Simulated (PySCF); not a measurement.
# How methods differ on the ionisation energy of Es⁷²⁺

Es⁷²⁺ [Ar] 3d9 (2D) → Es⁷³⁺ [Ar] 3d8 (3F), as a difference of total energies. Calculation: PySCF 2.14, in an uncontracted even-tempered set (17 s from 23 bohr⁻², ratio 2.5; 13 p from 30 bohr⁻², ratio 2.5; 7 d from 30 bohr⁻², ratio 2.5; 4 f from 120 bohr⁻², ratio 2.7; 3 g from 180 bohr⁻², ratio 2.7); the spin-free X2C one-electron Hamiltonian (Gaussian nucleus). Correlated levels: outer shells: [Ne] frozen; virtual orbitals above 40 to 60 times the deepest correlated orbital energy dropped. The calculations carry no spin-orbit coupling.

```csv
method,ionisation energy (eV)
UHF,9251.0
MP2 (outer shells),9252.8
SCS-MP2 (outer shells),9252.6
CCSD (outer shells),9252.8
CCSD(T) (outer shells),9252.8
```

Spin-orbit coupling is strong in these open shells (close to jj coupling). The scalar numbers leave it out and a first-order estimate fails, so it can dominate the gap to the real levels.

Breit and QED terms and the two-electron picture change are absent.

For comparison: 9140 ± 70 eV (theoretical estimate listed by NIST; NIST Atomic Spectra Database, ionization energies).
